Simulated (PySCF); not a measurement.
**Two-component Hartree-Fock for Th⁷⁰⁺ (thorium, charge +70)**

Start: [Ar] 3d2; 3d3/2 filled at m_j = +1/2, +3/2. Calculated with PySCF 2.14 in an even-tempered Gaussian basis (15 s from 25 bohr⁻², ratio 2.8; 13 p from 33 bohr⁻², ratio 2.8; 8 d from 33 bohr⁻², ratio 2.8; 3 f from 100 bohr⁻², ratio 3): generalised Hartree-Fock with the X2C-1e Hamiltonian and a Gaussian nucleus; one run each with spin-orbit coupling (SO) switched off, then screened by Boettger's factors.

```json
{"spinor shell": "1s1/2", "electrons": "2", "ε, spin-free (eV)": "-116009.0", "ε, screened SO (eV)": "-115936.5", "weight of nominal j (screened SO)": "1.000", "rms radius, screened SO (bohr)": "0.0158"}
{"spinor shell": "2s1/2", "electrons": "2", "ε, spin-free (eV)": "-26142.2", "ε, screened SO (eV)": "-26116.7", "weight of nominal j (screened SO)": "1.000", "rms radius, screened SO (bohr)": "0.0634"}
{"spinor shell": "2p1/2", "electrons": "2", "ε, spin-free (eV)": "-22836.0", "ε, screened SO (eV)": "-25395.9", "weight of nominal j (screened SO)": "1.000", "rms radius, screened SO (bohr)": "0.0532"}
{"spinor shell": "2p3/2", "electrons": "4", "ε, spin-free (eV)": "-22836.0", "ε, screened SO (eV)": "-21899.5", "weight of nominal j (screened SO)": "1.000", "rms radius, screened SO (bohr)": "0.0622"}
{"spinor shell": "3s1/2", "electrons": "2", "ε, spin-free (eV)": "-10102.7", "ε, screened SO (eV)": "-10094.6", "weight of nominal j (screened SO)": "1.000", "rms radius, screened SO (bohr)": "0.157"}
{"spinor shell": "3p1/2", "electrons": "2", "ε, spin-free (eV)": "-9136.3", "ε, screened SO (eV)": "-9810.8", "weight of nominal j (screened SO)": "1.000", "rms radius, screened SO (bohr)": "0.148"}
{"spinor shell": "3p3/2", "electrons": "4", "ε, spin-free (eV)": "-9136.3", "ε, screened SO (eV)": "-8882.0", "weight of nominal j (screened SO)": "1.000", "rms radius, screened SO (bohr)": "0.164"}
{"spinor shell": "3d3/2", "electrons": "2", "ε, spin-free (eV)": "-8445.8", "ε, screened SO (eV)": "-8553.1", "weight of nominal j (screened SO)": "1.000", "rms radius, screened SO (bohr)": "0.139"}
```

```csv
quantity,spin-free,screened SO
E (hartree),-20832.25165,-20909.75448
M_J,2,2
⟨J²⟩,8.000,6.003
⟨L²⟩,12.000,10.104
⟨S²⟩,2.000,1.603
```

Each row is a mean over spinors that exchange with the open shell spreads, by up to 44.508 eV (3p1/2).

Breit and QED terms are absent; they matter most for the inner s and p1/2 levels.

Densities and radii are taken from the X2C orbitals without a picture-change correction, which distorts them close to the nucleus.

Without spin-orbit coupling the j labels of p, d and f shells carry no meaning; the spin-free column gives the mean over the occupied spinors of each nl shell, and its ⟨J²⟩ belongs to a mixture of degenerate components.

Cost: of two timed runs behind this, the shorter took 4.1 s of wall time and the longer 11 s, on one thread of Intel Xeon Platinum 8375C. The hosts were shared, so the times are rough. Work shared with other runs, such as the integrals, isn't counted.
